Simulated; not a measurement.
A first, cheap relaxation of C2H6F2MoN2, SMILES `C[N]=[Mo]([F])([F])=[N]C`.

```yaml
crystal:
  periodic: [false, false, false]
  atoms:
    - {symbol: C, position_ang: [0.740000, 0.273900, 2.046000]}
    - {symbol: N, position_ang: [-0.445000, 0.786800, 1.287100]}
    - {symbol: Mo, position_ang: [-0.287800, 1.207700, -0.578700]}
    - {symbol: F, position_ang: [-1.934100, 1.807300, -1.293700]}
    - {symbol: F, position_ang: [1.082900, 2.653000, -0.804000]}
    - {symbol: N, position_ang: [0.332800, -0.330400, -1.507200]}
    - {symbol: C, position_ang: [-0.432700, -1.541200, -1.475800]}
    - {symbol: H, position_ang: [0.511500, -0.673100, 2.433300]}
    - {symbol: H, position_ang: [0.903800, 1.034500, 2.912400]}
    - {symbol: H, position_ang: [1.579200, 0.266200, 1.391400]}
    - {symbol: H, position_ang: [-0.765200, -1.813400, -2.493100]}
    - {symbol: H, position_ang: [-1.349700, -1.363600, -0.851100]}
    - {symbol: H, position_ang: [0.084600, -2.342400, -1.051500]}
basis:
  gaussian: {orbitals: def2-SVP}
hamiltonian: {xc: pbe, dispersion: d4}
relax: {f_tol: 0.03, max_steps: 200}
```

```sh
$ dft run in.yaml --threads 2 --pin off --events-out ev --progress --plain --max-ram 32768MiB --backend cpu
```

It prints (some lines left out):

```
Functional definition: PBE
mean field -12424.47342140 eV, -456.5909766258 hartree, gradient 5.6e-5 eV, S^2 0.000000; 1 other end points of the search recorded, 0 dependent functions left out
relax step   1: F+E_penalty+E_count = -12424.79065345 eV  Δ(F+E_penalty+E_count) = +0.000e0 eV  max|allowed force component| = 4.391e0 eV/Å  Δτ_max = 0.0000 Å  (55 SCF iters, accepted)
mean field -12426.01733109 eV, -456.6477142604 hartree, gradient 1.0e-5 eV, S^2 0.000000; 0 other end points of the search recorded, 0 dependent functions left out
relax step   2: F+E_penalty+E_count = -12426.34602724 eV  Δ(F+E_penalty+E_count) = -1.555e0 eV  max|allowed force component| = 1.481e0 eV/Å  Δτ_max = 0.1946 Å  (43 SCF iters, accepted)
mean field -12426.37520052 eV, -456.6608657196 hartree, gradient 9.9e-6 eV, S^2 0.000000; 0 other end points of the search recorded, 0 dependent functions left out
relax step   3: F+E_penalty+E_count = -12426.70169855 eV  Δ(F+E_penalty+E_count) = -3.557e-1 eV  max|allowed force component| = 1.241e0 eV/Å  Δτ_max = 0.1908 Å  (41 SCF iters, accepted)
mean field -12426.65257158 eV, -456.6710589179 hartree, gradient 2.4e-5 eV, S^2 0.000000; 0 other end points of the search recorded, 0 dependent functions left out
relax step   4: F+E_penalty+E_count = -12426.97329955 eV  Δ(F+E_penalty+E_count) = -2.716e-1 eV  max|allowed force component| = 6.528e-1 eV/Å  Δτ_max = 0.1998 Å  (41 SCF iters, accepted)
mean field -12426.82919910 eV, -456.6775498596 hartree, gradient 2.2e-5 eV, S^2 0.000000; 0 other end points of the search recorded, 0 dependent functions left out
relax step   5: F+E_penalty+E_count = -12427.14651028 eV  Δ(F+E_penalty+E_count) = -1.732e-1 eV  max|allowed force component| = 5.366e-1 eV/Å  Δτ_max = 0.1930 Å  (41 SCF iters, accepted)
mean field -12426.91830281 eV, -456.6808243606 hartree, gradient 2.0e-5 eV, S^2 0.000000; 0 other end points of the search recorded, 0 dependent functions left out
relax step   6: F+E_penalty+E_count = -12427.22971047 eV  Δ(F+E_penalty+E_count) = -8.320e-2 eV  max|allowed force component| = 2.198e-1 eV/Å  Δτ_max = 0.1998 Å  (40 SCF iters, accepted)
mean field -12426.97609522 eV, -456.6829481926 hartree, gradient 1.9e-5 eV, S^2 0.000000; 0 other end points of the search recorded, 0 dependent functions left out
relax step   7: F+E_penalty+E_count = -12427.28860846 eV  Δ(F+E_penalty+E_count) = -5.890e-2 eV  max|allowed force component| = 4.727e-2 eV/Å  Δτ_max = 0.1847 Å  (40 SCF iters, accepted)
mean field -12426.98068189 eV, -456.6831167495 hartree, gradient 1.4e-5 eV, S^2 0.000000; 0 other end points of the search recorded, 0 dependent functions left out
relax step   8: F+E_penalty+E_count = -12427.29385234 eV  Δ(F+E_penalty+E_count) = -5.244e-3 eV  max|allowed force component| = 2.020e-2 eV/Å  Δτ_max = 0.0784 Å  (34 SCF iters, accepted)
mean field -12426.97527452 eV, -456.6829180321 hartree, gradient 2.4e-5 eV, S^2 0.000000; 0 other end points of the search recorded, 0 dependent functions left out
relax step   9: F+E_penalty+E_count = -12427.28999605 eV  Δ(F+E_penalty+E_count) = +3.856e-3 eV  max|allowed force component| = 3.255e-1 eV/Å  Δτ_max = 0.1954 Å  (33 SCF iters, rejected (line search))
mean field -12426.98272818 eV, -456.6831919492 hartree, gradient 2.1e-5 eV, S^2 0.000000; 0 other end points of the search recorded, 0 dependent functions left out
relax step  10: F+E_penalty+E_count = -12427.29693836 eV  Δ(F+E_penalty+E_count) = -3.086e-3 eV  max|allowed force component| = 5.657e-2 eV/Å  Δτ_max = 0.0953 Å  (33 SCF iters, accepted)
mean field -12426.98349578 eV, -456.6832201581 hartree, gradient 1.9e-5 eV, S^2 0.000000; 0 other end points of the search recorded, 0 dependent functions left out
relax step  11: F+E_penalty+E_count = -12427.29823997 eV  Δ(F+E_penalty+E_count) = -1.302e-3 eV  max|allowed force component| = 1.456e-1 eV/Å  Δτ_max = 0.0975 Å  (34 SCF iters, accepted)
mean field -12426.98597622 eV, -456.6833113123 hartree, gradient 2.0e-5 eV, S^2 0.000000; 0 other end points of the search recorded, 0 dependent functions left out
relax step  12: F+E_penalty+E_count = -12427.30076637 eV  Δ(F+E_penalty+E_count) = -2.526e-3 eV  max|allowed force component| = 7.764e-2 eV/Å  Δτ_max = 0.0424 Å  (35 SCF iters, accepted)
mean field -12426.98750051 eV, -456.6833673292 hartree, gradient 1.9e-5 eV, S^2 0.000000; 0 other end points of the search recorded, 0 dependent functions left out
relax step  13: F+E_penalty+E_count = -12427.30257188 eV  Δ(F+E_penalty+E_count) = -1.806e-3 eV  max|allowed force component| = 1.099e-1 eV/Å  Δτ_max = 0.0768 Å  (34 SCF iters, accepted)
mean field -12426.98944661 eV, -456.6834388471 hartree, gradient 1.9e-5 eV, S^2 0.000000; 0 other end points of the search recorded, 0 dependent functions left out
relax step  14: F+E_penalty+E_count = -12427.30414290 eV  Δ(F+E_penalty+E_count) = -1.571e-3 eV  max|allowed force component| = 1.819e-1 eV/Å  Δτ_max = 0.1241 Å  (34 SCF iters, accepted)
mean field -12426.99213510 eV, -456.6835376472 hartree, gradient 2.0e-5 eV, S^2 0.000000; 0 other end points of the search recorded, 0 dependent functions left out
relax step  15: F+E_penalty+E_count = -12427.30663594 eV  Δ(F+E_penalty+E_count) = -2.493e-3 eV  max|allowed force component| = 6.835e-2 eV/Å  Δτ_max = 0.0064 Å  (37 SCF iters, accepted)
mean field -12426.99324726 eV, -456.6835785183 hartree, gradient 1.8e-5 eV, S^2 0.000000; 0 other end points of the search recorded, 0 dependent functions left out
relax step  16: F+E_penalty+E_count = -12427.30791399 eV  Δ(F+E_penalty+E_count) = -1.278e-3 eV  max|allowed force component| = 7.986e-3 eV/Å  Δτ_max = 0.0497 Å  (35 SCF iters, accepted)
mean field -12426.99184183 eV, -456.6835268697 hartree, gradient 2.2e-5 eV, S^2 0.000000; 0 other end points of the search recorded, 0 dependent functions left out
relax step  17: F+E_penalty+E_count = -12427.30658398 eV  Δ(F+E_penalty+E_count) = +1.330e-3 eV  max|allowed force component| = 1.884e-1 eV/Å  Δτ_max = 0.1440 Å  (34 SCF iters, rejected (line search))
mean field -12426.99446229 eV, -456.6836231699 hartree, gradient 2.0e-5 eV, S^2 0.000000; 0 other end points of the search recorded, 0 dependent functions left out
relax step  18: F+E_penalty+E_count = -12427.30903346 eV  Δ(F+E_penalty+E_count) = -1.119e-3 eV  max|allowed force component| = 3.084e-2 eV/Å  Δτ_max = 0.0702 Å  (34 SCF iters, accepted)
mean field -12426.99413351 eV, -456.6836110873 hartree, gradient 2.2e-5 eV, S^2 0.000000; 0 other end points of the search recorded, 0 dependent functions left out
relax step  19: F+E_penalty+E_count = -12427.30874420 eV  Δ(F+E_penalty+E_count) = +2.893e-4 eV  max|allowed force component| = 1.275e-1 eV/Å  Δτ_max = 0.0981 Å  (34 SCF iters, rejected (line search))
mean field -12426.99510854 eV, -456.6836469189 hartree, gradient 2.0e-5 eV, S^2 0.000000; 0 other end points of the search recorded, 0 dependent functions left out
relax step  20: F+E_penalty+E_count = -12427.30968447 eV  Δ(F+E_penalty+E_count) = -6.510e-4 eV  max|allowed force component| = 2.484e-2 eV/Å  Δτ_max = 0.0470 Å  (35 SCF iters, accepted)
mean field -12426.99566411 eV, -456.6836673359 hartree, gradient 2.1e-5 eV, S^2 0.000000; 0 other end points of the search recorded, 0 dependent functions left out
relax step  21: F+E_penalty+E_count = -12427.31016638 eV  Δ(F+E_penalty+E_count) = -4.819e-4 eV  max|allowed force component| = 3.488e-2 eV/Å  Δτ_max = 0.0487 Å  (33 SCF iters, accepted)
mean field -12426.99597808 eV, -456.6836788740 hartree, gradient 2.0e-5 eV, S^2 0.000000; 0 other end points of the search recorded, 0 dependent functions left out
relax step  22: F+E_penalty+E_count = -12427.31038578 eV  Δ(F+E_penalty+E_count) = -2.194e-4 eV  max|allowed force component| = 6.060e-2 eV/Å  Δτ_max = 0.0519 Å  (34 SCF iters, accepted)
mean field -12426.99625427 eV, -456.6836890237 hartree, gradient 2.0e-5 eV, S^2 0.000000; 0 other end points of the search recorded, 0 dependent functions left out
relax step  23: F+E_penalty+E_count = -12427.31064093 eV  Δ(F+E_penalty+E_count) = -2.552e-4 eV  max|allowed force component| = 3.687e-2 eV/Å  Δτ_max = 0.0109 Å  (36 SCF iters, accepted)
mean field -12426.99659812 eV, -456.6837016600 hartree, gradient 2.0e-5 eV, S^2 0.000000; 0 other end points of the search recorded, 0 dependent functions left out
relax step  24: F+E_penalty+E_count = -12427.31092823 eV  Δ(F+E_penalty+E_count) = -2.873e-4 eV  max|allowed force component| = 1.353e-2 eV/Å  Δτ_max = 0.0307 Å  (35 SCF iters, accepted)
mean field -12426.99659812 eV, -456.6837016600 hartree, gradient 3.2e-5 eV, S^2 0.000000; 1 other end points of the search recorded, 0 dependent functions left out
Total energy: -12427.31099664 eV, -456.6952555924 hartree
Atom 0 at     0.827973     0.354928     2.086971 Å, force     0.001684    -0.005137     0.008333 eV/Å
Atom 1 at     0.365991     1.082728     0.955004 Å, force     0.002667     0.000857    -0.004341 eV/Å
Atom 2 at    -0.271973     1.371279    -0.636879 Å, force    -0.001362    -0.000746     0.000709 eV/Å
Atom 3 at    -1.950801     2.196911    -0.430477 Å, force     0.000274     0.000804     0.001013 eV/Å
Atom 4 at     1.067960     2.242460    -1.631008 Å, force     0.000249    -0.000441    -0.001468 eV/Å
Atom 5 at    -0.542930    -0.180218    -1.374315 Å, force    -0.002557     0.003905     0.002709 eV/Å
Atom 6 at    -0.578538    -1.596015    -1.510853 Å, force     0.001079    -0.013534    -0.002001 eV/Å
Atom 7 at     0.704393    -0.744547     1.960792 Å, force     0.001685     0.007180     0.000504 eV/Å
Atom 8 at     0.269261     0.659096     3.000240 Å, force     0.002614    -0.002335    -0.005291 eV/Å
Atom 9 at     1.906434     0.560383     2.270207 Å, force    -0.006869    -0.000615    -0.000389 eV/Å
Atom 10 at    -0.035108    -1.912595    -2.429228 Å, force    -0.003690     0.002512     0.008403 eV/Å
Atom 11 at    -1.628645    -1.953636    -1.603042 Å, force     0.009715     0.002917    -0.000446 eV/Å
Atom 12 at    -0.113716    -2.115475    -0.642312 Å, force    -0.005489     0.004634    -0.007734 eV/Å
Dipole moment:     0.135351    -0.680683     0.316110 e Å
```

It took 73 s on 2 threads of an AMD EPYC 7R13 on a shared host, with 0.24 GiB of host memory at the peak.
